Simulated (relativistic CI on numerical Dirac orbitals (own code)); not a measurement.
Method of calculation: Dirac-Coulomb-Breit CI, KLI orbitals optimised for each configuration, model QED, unscaled Slater integrals (own radial code, finite nucleus).

Configurations in the expansion (outside the closed core [Ne]): 3s2 3p6 3d10, 3s2 3p6 3d9 4s, 3s2 3p6 3d9 4p, 3s2 3p6 3d9 4d, 3s2 3p5 3d10 4s, 3s2 3p6 3d8 4s2, 3s2 3p6 3d9 4f, 3s2 3p6 3d8 4s 4p, 3s2 3p5 3d10 4p, 3s2 3p6 3d8 4s 4d, 3s2 3p6 3d9 5s, 3s2 3p6 3d8 4p2, 3s2 3p5 3d9 4s2, 3s2 3p5 3d10 4d, 3s2 3p6 3d9 5p, 3s2 3p6 3d8 4p 4d, 3s2 3p5 3d10 4f, 3s2 3p5 3d9 4s 4p, 3s2 3p6 3d9 5d, 3s 3p6 3d10 4s, 3s2 3p6 3d9 5f, 3s2 3p6 3d9 5g, 3s2 3p6 3d8 4d2, 3s2 3p5 3d9 4s 4d, 3s2 3p5 3d9 4p2, 3s2 3p4 3d10 4s2, 3s2 3p6 3d9 6s, 3s 3p6 3d10 4p, 3s 3p6 3d9 4s2, 3s2 3p5 3d10 5s, 3s2 3p6 3d9 6p, 3s2 3p5 3d9 4p 4d, 3s2 3p6 3d9 6d, 3s2 3p4 3d10 4s 4p, 3s2 3p5 3d10 5p, 3s 3p6 3d9 4s 4p. Levels of other configurations are missing.

At this charge energies of transitions that change n are usually good to better than 1 %, and those within a shell (Δn = 0) to a few per cent.

Outline of the computed level scheme of Fl LXXXVII. Lowest level of each configuration: 3s2 3p6 3d10 1S_0 at 0.00 eV; 3s2 3p6 3d9 4s 3D_3 at 4049.65 eV; 3s2 3p6 3d9 4p 3P°_2 at 4258.21 eV; 3s2 3p5 3d10 4s 3P°_2 at 5262.79 eV; 3s2 3p5 3d10 4p 3P_1 at 5470.08 eV; 3s2 3p6 3d9 4d 3G_4 at 5648.74 eV; 3s2 3p6 3d9 4f 3P°_0 at 6115.16 eV.

Some strong electric-dipole decays among the lowest 45 levels: 3s2 3p5 3d10 4s 1P°_1 → 3s2 3p6 3d10 1S_0 (3.1e+14 s⁻¹); 3s2 3p6 3d9 4p 3D°_1 → 3s2 3p6 3d10 1S_0 (9.5e+13 s⁻¹); 3s2 3p6 3d9 4d 3P_1 → 3s2 3p6 3d9 4p 3P°_2 (4.6e+13 s⁻¹); 3s2 3p6 3d9 4p 1P°_1 → 3s2 3p6 3d9 4s 1D_2 (4.2e+13 s⁻¹); 3s2 3p6 3d9 4p 1P°_1 → 3s2 3p6 3d10 1S_0 (3.9e+13 s⁻¹); 3s2 3p6 3d9 4d 3G_3 → 3s2 3p6 3d9 4p 3F°_2 (3.8e+13 s⁻¹); 3s2 3p6 3d9 4d 3G_4 → 3s2 3p6 3d9 4p 3F°_3 (3.7e+13 s⁻¹); 3s2 3p6 3d9 4p 3F°_3 → 3s2 3p6 3d9 4s 3D_2 (3.3e+13 s⁻¹).

LS names give the leading component of a level, which can be under half, so a name can repeat, a term be missing and a line seem to break the LS rules.

Timing: the calculation behind this needed 4 s of wall time on one thread (processor not recorded).
